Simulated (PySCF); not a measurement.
Excitations are Tamm–Dancoff values on a coarser integration grid. The basis has no diffuse functions, so Rydberg states are missing or too high.

## H2B3N (charge 0, multiplicity 1)

Method: ωB97X-D3(BJ)/def2-TZVP // B3LYP-D3(BJ)/def2-TZVP (PySCF). In this run the bonds changed from the drawn structure B1=NBB1.

* **HOMO**: -10.01 eV
* **dipole moment**: 2.33 D
* **LUMO**: -1.20 eV
* **HOMO–LUMO gap**: 8.81 eV
* **S1 excitation (TDA)**: 2.55 eV
* **S1 oscillator strength**: 0.000
* **brightest of the four lowest singlets (TDA)**: 5.59 eV
* **T1 excitation (TDA)**: 1.98 eV
* **S1–T1 gap (TDA)**: 0.57 eV
* **vertical ionisation energy (Delta-SCF)**: 10.14 eV
* **total energy**: -3552.24 eV
* **cost**: roughly 100 core-seconds

```xyz
6

B      0.2012     1.1553    -0.3249
N     -0.9965     1.2315     0.2688
B     -0.6382    -0.1833     0.2897
B      0.9301    -0.2348    -0.4945
H     -1.3103    -1.0438     0.7517
H      1.8137    -0.9249    -0.8420
```
Charge 0, spin multiplicity 1.
